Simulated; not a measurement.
Results of a calculation; reference values are marked as such.
Species: W. Configuration: [Xe] 4f14 5d2 6s2 6d2 (not the ground configuration). Level of theory: non-relativistic Kohn-Sham, Tao-Mo meta-GGA, spin-polarised, spherical densities, point nucleus; open shells are filled with parallel spins first (spin-orbit coupling, left out, can overturn this in heavy ions); meta-GGA in the generalised Kohn-Sham scheme; relativity is left out, which matters for an element this heavy (a radial shooting solver on a logarithmic mesh with Libxc functionals).

Unscreened Slater integrals over Kohn-Sham orbitals (eV). They are taken over the spin-up orbitals.

integral     value
F0(6d,6d)   3.7782
F2(6d,6d)   2.0276
F4(6d,6d)   1.3499
F0(6d,6s)   4.6846
G2(6d,6s)  0.71937
F0(6d,5d)   4.8853
F2(6d,5d)  0.80029
F4(6d,5d)  0.31148
G0(6d,5d)  0.16993
G2(6d,5d)  0.20988
G4(6d,5d)  0.16867
F0(6d,5p)   4.9642
F2(6d,5p)  0.59263
G1(6d,5p)  0.30699
G3(6d,5p)  0.21131
F0(6s,6s)   8.2768
F0(6s,5d)   9.8074
G2(6s,5d)   1.9687
F0(6s,5p)   10.253
G1(6s,5p)  0.73257
F0(5d,5d)   14.335
F2(5d,5d)   7.4915
F4(5d,5d)   4.9628
F0(5d,5p)   16.213
F2(5d,5p)   8.1517
G1(5d,5p)   9.9295
G3(5d,5p)   6.1503
F0(5p,5p)   19.205
F2(5p,5p)   10.424

Derived for the open shells (J is the average intra-shell exchange parameter used in DFT+U). 5d: Racah B = F2/49 - 5 F4/441 = 0.09662 eV, C = 35 F4/441 = 0.3939 eV, C/B = 4.08, F4/F2 = 0.662, J = (F2 + F4)/14 = 0.8896 eV. 6d: Racah B = F2/49 - 5 F4/441 = 0.02608 eV, C = 35 F4/441 = 0.1071 eV, C/B = 4.11, F4/F2 = 0.666, J = (F2 + F4)/14 = 0.2412 eV.

Timing: the calculation behind this needed 0.49 s of wall time on one thread (processor not recorded).
